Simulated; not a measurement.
Reactions of CH$_{7}$AlO$_{2}$Si, SMILES `[OH][AlH][CH2]O[SiH3]`.

Computed with an electronic-structure code on PBE0-D4/def2-TZVP structures; ΔE is electronic, products minus reactants. CCSD(T)/CBS adds triple-zeta CCSD(T) − MP2 to the extrapolated MP2 energy (def2 sets, frozen cores). This one scheme is used for every species, atoms too. DFT in def2-TZVPP. Open shells (•) are unrestricted, without spin–orbit coupling. Spin–orbit coupling would lower the free atoms: a little for Al, C, O, Si. One conformer a species, not always the lowest.

| reaction | B2PLYP (kJ/mol) | r2SCAN-D4 (kJ/mol) | CCSD(T)/CBS(def2) (kJ/mol) |
| --- | --- | --- | --- |
| `[OH][AlH][CH2]O[SiH3]` + H₂S → `[OH][AlH][CH2]S` + silanol | -59 | -54 | -59 |
| `[OH][AlH][CH2]O[SiH3]` + CH₃NH₂ → `C[NH][AlH][OH]` + `CO[SiH3]` | -114 | -104 | -108 |
| `[OH][AlH][CH2]O[SiH3]` + `C=N` → `C=NCO[SiH3]` + `[OH][AlH2]` | 5 | 11 | 12 |
| `[OH][AlH][CH2]O[SiH3]` → `[CH3][Al]([OH])[SiH2]O` | -105 | -107 | -107 |
| `[OH][AlH][CH2]O[SiH3]` + HCl → `[OH][AlH][Cl]` + `CO[SiH3]` | -194 | -186 | -187 |
| `[OH][AlH][CH2]O[SiH3]` + HCl → `[SiH3]O[CH2][AlH][Cl]` + H₂O | -29 | -34 | -35 |
| `[OH][AlH][CH2]O[SiH3]` → Al• + C• + 7 H• + 2 O• + Si• | 4096 | 4154 | 4166 |

Largest T1 diagnostic: 0.018, for Al•.

Wall times of runs on species here (2 to 12 atoms): PBE0-D4/def2-TZVPP single point (15 runs), 0.2 to 4.1 s each on 2 to 4 threads; PBE0-D4/def2-TZVP vibrational analysis (11 runs), 0.8 s to 2.5 min each on 2 threads. They ran on various AMD EPYC, Arm Neoverse and Intel Xeon processors (where recorded). Some hosts were shared with other jobs. The program was a development build.
